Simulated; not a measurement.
Values are calculated unless marked as measured or tabulated.
Exchange energies: the exact (Fock) value of the Kohn-Sham orbitals and density-functional approximations, as 100 (|E| - |E exact|)/|E exact|, negative where the magnitude is too small. Species: Re [Xe] 4f14 5d5 6s2; Am+ [Rn] 5f7 7s1; Au [Xe] 4f14 5d10 6s1. Level of theory: non-relativistic Kohn-Sham, LDA (Slater exchange, Perdew-Wang correlation), spin-polarised, spherical densities, point nucleus (a radial shooting solver on a logarithmic mesh with Libxc functionals). Every spin shell is full or empty, so the densities are truly spherical. Functionals are evaluated on that one density, not self-consistently.

[
 {"functional": "exact (hartree)", "Re": "-309.829", "Am+": "-454.573", "Au": "-337.981"},
 {"functional": "LDA", "Re": "-3.80", "Am+": "-3.51", "Au": "-3.77"},
 {"functional": "OPTX", "Re": "+1.93", "Am+": "+2.10", "Au": "+1.93"},
 {"functional": "AM05", "Re": "-3.60", "Am+": "-3.34", "Au": "-3.58"},
 {"functional": "B86b", "Re": "+0.12", "Am+": "0.00", "Au": "+0.05"},
 {"functional": "G96", "Re": "+0.57", "Am+": "+0.48", "Au": "+0.51"},
 {"functional": "EV93", "Re": "-0.38", "Am+": "-0.55", "Au": "-0.47"},
 {"functional": "TPSS", "Re": "-0.30", "Am+": "-0.46", "Au": "-0.38"},
 {"functional": "revTPSS", "Re": "-0.80", "Am+": "-0.88", "Au": "-0.86"},
 {"functional": "SCAN", "Re": "+0.15", "Am+": "+0.02", "Au": "+0.09"},
 {"functional": "r2SCAN", "Re": "-0.09", "Am+": "-0.22", "Au": "-0.14"},
 {"functional": "Tao-Mo", "Re": "-0.73", "Am+": "-0.82", "Au": "-0.79"}
]

Time and hardware: 3 timed runs behind this needed 0.32 to 0.36 s of wall time each, on one thread (processor not recorded).
